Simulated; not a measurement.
## A rate constant, worked out

An elementary step of BNH₂BrF, closed shell (BNH₂BrF ([NH2][B]([F])[Br]) → BNHF ([NH][B][F]) + HBr; B–Br, N–H broken or loosened, Br–H formed or tightened). The start structure is the reactant molecule, and the electronic barrier above it is 3.137 eV by CCSD(T) at an estimated basis limit (MP2 extrapolated from triple and quadruple zeta, plus CCSD(T) − MP2 in triple zeta). Basis: def2-TZVPP and def2-QZVPP; cores frozen in the correlated methods. Filled d shells of the heavier atoms are correlated. The def2 sets are not built for correlating such inner shells, so the correlated values are less sure here. Extrapolation: Hartree–Fock as exp(−7.88 √X), correlation as X^−2.97. Harmonic wavenumbers at PBE0-D4/def2-TZVP, in cm⁻¹:

Start: 280, 326, 472, 527, 567, 595, 913, 1222, 1445, 1627, 3631, 3742.

Saddle: 902i, 91, 362, 432, 452, 452, 697, 773, 995, 1318, 1992, 3717.

Problem. Work out the transition-state-theory rate constant at 900 K from these numbers alone (harmonic vibrations; rotation, path degeneracy and anharmonicity left out), and the Wigner tunnelling factor. Use 1 cm⁻¹ = 1.2398 × 10⁻⁴ eV and k_B = 8.617 × 10⁻⁵ eV/K.

Solution. Zero-point energies, half the sums: start 15347/2 cm⁻¹ = 0.9514 eV; saddle, real modes only, 11281/2 cm⁻¹ = 0.6993 eV.
Barrier with zero-point energy: 3.137 + 0.6993 − 0.9514 = 2.8849 eV.
k_BT = 0.07756 eV, so the barrier is 37.20 k_BT.
Vibrational partition functions from the zero-point level, ln q = −Σ ln(1 − exp(−hν/k_BT)): start 4.729, saddle 5.990.
k = (k_BT/h) exp(ln q‡ − ln q) exp(−E0/k_BT), with log₁₀(k_BT/h in s⁻¹) = 13.27: log₁₀ k = 13.27 + (1.261 − 37.20)/2.3026 = -2.34, so k ≈ 5 × 10^(-3) s⁻¹.
Wigner factor: 1 + (hν‡/k_BT)²/24 = 1 + (1.44)²/24 = 1.09. A change of 1 kcal/mol (0.043 eV) in the barrier would change k by a factor of 1.7 at this temperature.

No T1 diagnostic of these runs exceeds 0.013.

Labels in which every atom is bracketed show which atoms are joined, not bond orders.

For scale, one of the runs: CCSD(T)/def2-TZVPP, 169 basis functions, launched by `dft run in.yaml --threads 4 --pin off --events-out ev --progress --plain --max-ram 9574MiB`. Hardware: 4 CPU threads of an Arm Neoverse V1, shared host. Wall time 35 s; peak host memory 1.5 GiB.
